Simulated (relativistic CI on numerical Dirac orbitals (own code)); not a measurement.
**Ions with 14 electrons, Cm⁸²⁺ to Lr⁸⁹⁺**

These numbers are calculated, not measured: Dirac-Coulomb-Breit CI, separate exchange-only KLI orbitals for each configuration, a model potential for QED, unscaled Slater integrals (own radial code, finite nucleus).

Configuration list (outside the closed core [Ne]): 3s2.3p2, 3s.3p3, 3s2.3p.3d, 3p4, 3s2.3d2, 3s.3p2.3d, 3p2.3d2. Levels of other configurations are missing.

Energies above each ion's lowest level, in eV. Levels are followed by their leading LS label, which can pass from one level to another where the coupling changes.

| Ion | 3s2.3p2 3P_0 | 3s2.3p2 3P_1 | 3s2.3p2 1D_2 | 3s.3p3 3P°_2 | 3s.3p3 1P°_1 | 3s2.3p.3d 3F°_2 | 3s2.3p.3d 3D°_1 |
| --- | --- | --- | --- | --- | --- | --- | --- |
| Cm⁸²⁺ | 0 | 1284.2 | 1296.3 | 1550.8 | 1583.2 | 1592.3 | 1666.8 |
| Bk⁸³⁺ | 0 | 1355.8 | 1368 | 1627.2 | 1659.6 | 1667.8 | 1744 |
| Cf⁸⁴⁺ | 0 | 1431 | 1443.2 | 1707.1 | 1739.5 | 1747 | 1824.7 |
| Es⁸⁵⁺ | ? | ? | ? | ? | ? | ? | ? |
| Fm⁸⁶⁺ | 0 | 1592.7 | 1605.1 | 1878.5 | 1910.8 | 1916.7 | 1997.7 |
| Md⁸⁷⁺ | 0 | 1679.7 | 1692.2 | 1970.3 | 2002.6 | 2007.7 | 2090.4 |
| No⁸⁸⁺ | 0 | 1771.1 | 1783.6 | 2066.5 | 2098.8 | 2103.2 | 2187.5 |
| Lr⁸⁹⁺ | 0 | 1867.1 | 1879.6 | 2166.9 | 2199.3 | 2203.1 | 2289 |

Question: Fill in the row of Es⁸⁵⁺.

Answer: 3s2.3p2 3P_0 0, 3s2.3p2 3P_1 1509.9, 3s2.3p2 1D_2 1522.2, 3s.3p3 3P°_2 1790.9, 3s.3p3 1P°_1 1823.2, 3s2.3p.3d 3F°_2 1829.9, 3s2.3p.3d 3D°_1 1909.3 (eV).

The lowest level keeps the configuration 3s2.3p2 and J = 0 throughout.

Between Z = 100 and 103 the energy of 3s2.3p2 3P_1 follows a local power law Z^5.4. For orientation: electrostatic splittings inside a shell grow about linearly with the screened charge, excitations that change n as its square, and fine structure as its fourth power; written in Z itself the exponents are larger, since the screened charge grows faster in proportion.

Time and hardware: 8 timed runs behind this took 0.15 to 0.16 s of wall time each (median 0.15 s), on one thread (processor not recorded).
